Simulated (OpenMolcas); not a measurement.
An atom or ion with 66 electrons was computed by SS-CASPT2, IPEA 0.25 Eh, imaginary shift 0.1 Eh with spin-orbit coupling (OpenMolcas, ANO-RCC-VQZP, DKH2). The lowest levels that the run gave, which differ by up to 17 % from the measured levels that they pair with:

```
J  Parity  E (cm⁻¹)      g
6    even       0.0  1.166
4    even      6390  1.136
5    even      9740  1.033
4    even     14770  0.959
3    even     16940  1.084
2    even     17850  0.743
4    even     24750  0.955
2    even     34220  1.113
6    even     42590  1.001
1    even     45180  1.501
0    even     46750       
2    even     46800  1.311
```

Question: Which ion is it, and what are the configurations and terms?

Answer: Yb⁴⁺ (Z = 70, charge +4; active space 12 electrons in 7 orbitals (4f)). J, parity and g give the terms where levels are pure, and mixed ones are named by the computed weights; the size of the splittings, set against known spectra of the 66-electron sequence, points to the charge, though with differences this large it need not single it out. In order, with the measured energies in cm⁻¹ (the list in Tchang-Brillet, Wyart, Meftah and Ait Mammar, Atoms 6, 52 (2018)): 4f¹² ³H₆, 4f¹² ³F₄ [61 %] (6112), 4f¹² ³H₅ (9580), 4f¹² ³H₄ [57 %] (14405), 4f¹² ³F₃ (16372), 4f¹² ³F₂ (16877), 4f¹² ¹G₄ [55 %] (24193), 4f¹² ¹D₂ [48 %], 4f¹² ¹I₆ (39038), 4f¹² ³P₁ (41081), 4f¹² ³P₀ (39792), 4f¹² ³P₂ [64 %] (43120).

A closer look at single computed levels and their measured partners. Energies are in cm⁻¹, and the miss is computed minus measured.

```
   Level  Measured  Computed   Miss  Term weight %                      Paired by  Pair
4f¹² ³P₁     41081     45180  +4099            100  name (listed term from a fit)  firm
4f¹² ³P₀     39792     46750  +6958            100  name (listed term from a fit)  firm
```

"Name" means that the configuration has one term of that name, and list and calculation one level of it with that J. These measured values were read from a digital text, not a scan. As paired, the computed order differs from the listed one for the levels of 4f¹² ³P. The spin-orbit step lacks a higher ¹S term of 4f¹², which would mix with 4f¹² ³P₀ and lower it. The pairing is firm, so the calculation misses by these amounts.

CASPT2 does not keep the components of a term degenerate, so their means are used; among the terms shown or strongly mixed into the levels shown the widest spread is 1100 cm-1 (4f¹² ¹I). Some high roots are left out of the spin-orbit mixing, which shifts the levels that they would mix with. Some firmly paired levels miss their measured energy by over 15 % even with CASPT2. Measured partners are found by configuration, term and J, whatever the size of the miss. A level has none where the measured list used here lacks it or the names do not pair, as when under 55 % of the level is one term. A level without a partner can miss by more than the paired ones, and the real levels can be mixed otherwise than the computed ones. Levels of configurations outside the active space are missing.

The term weight is that of the spin-free term in the level, not the purity of its configuration. A share in square brackets marks a mixed level and gives the weight of the term that names it.

The OpenMolcas run behind this took 64 s (wall time) on one thread (processor not recorded). Command: `OMP_NUM_THREADS=1 MOLCAS_MEM=2252 MOLCAS_PROJECT=a pymolcas a.inp > a.log`.
